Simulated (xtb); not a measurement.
The xtb input:
```
$ xtb mol.xyz --gfn 0 --uhf 1 --json

# file mol.xyz
11

O      0.00603261     1.39945068     0.10521327
C     -0.01052600     0.01737478     0.17269437
H      0.91691624     1.70866002     0.14601563
C     -1.34102772    -0.59836921    -0.06927069
C      1.24583048    -0.72781260    -0.10982389
H     -1.49928663    -0.83397408    -1.12962906
H      1.48877769    -0.74519186    -1.18250461
H     -2.11939352     0.09363073     0.24088969
H      2.09395553    -0.27939847     0.41110616
H     -1.43953471    -1.52700685     0.49162855
H      1.14464384    -1.75948281     0.21918865
```

Task: What does this run give for the total energy, partial charges in atom order?

Result: 
The total energy is -13.4379 Eh. The partial charges in atom order is O1 -0.55, C2 0.26, H3 0.29, C4 -0.36, C5 -0.41, H6 0.13, H7 0.13, H8 0.15, H9 0.12, H10 0.11, H11 0.13.
